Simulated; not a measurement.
`C[C](C)(C)[Ge]([Cl])([Cl])[Cl]`. The species carries charge 0 and has multiplicity 1. The geometry is a stationary point of PBE0-D4/def2-TZVP.

```xyz
17

C    -1.544   -0.393   -0.111
C    -0.128    0.138    0.076
C     0.076    1.437   -0.694
C     0.200    0.318    1.552
Ge    1.117   -1.199   -0.659
Cl    0.939   -3.085    0.345
Cl    0.760   -1.558   -2.741
Cl    3.158   -0.574   -0.468
H    -2.255    0.337    0.293
H    -1.699   -1.335    0.419
H    -1.787   -0.546   -1.165
H     1.094    1.819   -0.586
H    -0.609    2.196   -0.301
H    -0.136    1.317   -1.759
H    -0.483    1.060    1.982
H     1.220    0.679    1.702
H     0.077   -0.611    2.113
```

(1) What is the dipole moment at PBE/def2-TZVPP? (Best estimate.)

(2) And with r2SCAN, B3LYP, ωB97M-V? (Estimate.)

(3) Give the Mulliken charges with PBE, r2SCAN, ωB97M-V in def2-TZVPP. (Estimate.)

## Answers

(1) The program gave: 3.18 D, with components (-2.01, 2.16, 1.18) D in this frame, pointing from negative to positive charge.

(2) The program gave: r2SCAN 3.30 D, B3LYP 3.24 D, ωB97M-V 3.15 D.

(3) Computed: 
| atom | PBE | r2SCAN | ωB97M-V |
| --- | --- | --- | --- |
| C1 | -0.26 | -0.20 | -0.29 |
| C2 | 0.03 | 0.11 | -0.23 |
| C3 | -0.26 | -0.20 | -0.29 |
| C4 | -0.26 | -0.20 | -0.29 |
| Ge5 | 0.69 | 0.74 | 0.69 |
| Cl6 | -0.26 | -0.28 | -0.23 |
| Cl7 | -0.26 | -0.28 | -0.23 |
| Cl8 | -0.26 | -0.28 | -0.23 |
| H9 | 0.08 | 0.05 | 0.11 |
| H10 | 0.10 | 0.07 | 0.13 |
| H11 | 0.10 | 0.07 | 0.13 |
| H12 | 0.10 | 0.07 | 0.13 |
| H13 | 0.08 | 0.05 | 0.11 |
| H14 | 0.10 | 0.07 | 0.13 |
| H15 | 0.08 | 0.05 | 0.11 |
| H16 | 0.10 | 0.07 | 0.13 |
| H17 | 0.10 | 0.07 | 0.13 |

B3LYP here is the variant with VWN-RPA as its local correlation; programs differ in this.

Wall times of runs on this molecule (17 atoms): PBE0-D4/def2-TZVPP single point, 5.5 s; B97M-V/def2-TZVPP single point, 7 s; wB97M-V/def2-TZVPP single point, 12 s; PBE0-D4/def2-TZVP relaxation, 12 s. They ran on one NVIDIA H100 GPU, with 4 threads of AMD EPYC 7R13. The hosts and some GPUs were shared, so the times are rough. The program was a development build.
